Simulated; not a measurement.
Values are calculated unless marked as measured or tabulated.
The krypton ion Kr3+, configuration [Ar] 3d10 4s1 4p3 5p1 (not the ground configuration). Level of theory: scalar-relativistic Kohn-Sham, SCAN, spin-polarised, spherical densities, finite nucleus; open shells are filled with parallel spins first; meta-GGA in the generalised Kohn-Sham scheme; Fermi nuclear charge, rms radius 4.1884 fm (a radial shooting solver on a logarithmic mesh with Libxc functionals).

Unscreened Slater integrals over Kohn-Sham orbitals (cm^-1). They are taken over the spin-up orbitals.

\begin{tabular}{lr}
integral & value \\ \hline
F0(5p,5p) & 53012 \\
F2(5p,5p) & 29320 \\
F0(5p,4p) & 65775 \\
F2(5p,4p) & 18547 \\
G0(5p,4p) & 3962.8 \\
G2(5p,4p) & 5326.6 \\
F0(5p,4s) & 66689 \\
G1(5p,4s) & 5989.5 \\
F0(5p,3d) & 71796 \\
F2(5p,3d) & 7282.9 \\
G1(5p,3d) & 2145.8 \\
G3(5p,3d) & 2112.7 \\
F0(4p,4p) & 124350 \\
F2(4p,4p) & 66467 \\
F0(4p,4s) & 130630 \\
G1(4p,4s) & 89081 \\
F0(4p,3d) & 159560 \\
F2(4p,3d) & 36935 \\
G1(4p,3d) & 12770 \\
G3(4p,3d) & 11953 \\
F0(4s,4s) & 138210 \\
F0(4s,3d) & 174470 \\
G2(4s,3d) & 15811 \\
F0(3d,3d) & 362970 \\
F2(3d,3d) & 174700 \\
F4(3d,3d) & 110110 \\
\end{tabular}

Derived for the open shells (J is the average intra-shell exchange parameter used in DFT+U). 4p: J = F2/5 = 13290 cm^-1. 5p: J = F2/5 = 5864 cm^-1.

Run time: the run behind this took 0.42 s of wall time on one thread (processor not recorded).
